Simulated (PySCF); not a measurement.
Bk⁶⁹⁺ (berkelium, charge +69) across methods

[Ar] 3d10, closed-shell 1S. All numbers are calculated (PySCF 2.14, scalar relativity by spin-free X2C-1e, in an even-tempered Gaussian basis (17 s from 22 bohr⁻², ratio 2.5; 13 p from 29 bohr⁻², ratio 2.5; 7 d from 29 bohr⁻², ratio 2.5; 4 f from 120 bohr⁻², ratio 2.7; 3 g from 170 bohr⁻², ratio 2.7)).

```
 method   E (hartree)  mean ε 3s (eV)  mean ε 3p (eV)  mean ε 3d (eV)  Σ⟨r²⟩ (bohr²)   ⟨S²⟩
    PBE     -27623.73        -10768.5         -9527.9         -8504.2         0.3775  0.000
  B3LYP     -27623.30        -10801.3         -9554.8         -8524.9         0.3774  0.000
r2SCANh     -27623.23        -10810.5         -9559.0         -8523.0         0.3773  0.000
    UHF  -27619.29009        -10933.6         -9661.1         -8605.1         0.3772  0.000
    LDA     -27604.66        -10760.3         -9524.6         -8502.9         0.3777  0.000
 r2SCAN     -27623.48        -10796.7         -9547.5         -8513.6         0.3773  0.000
   PBE0     -27623.03        -10810.4         -9561.8         -8530.0         0.3774  0.000
```

Spin-orbit coupling, which splits the p, d and f shells strongly at this Z, is absent.
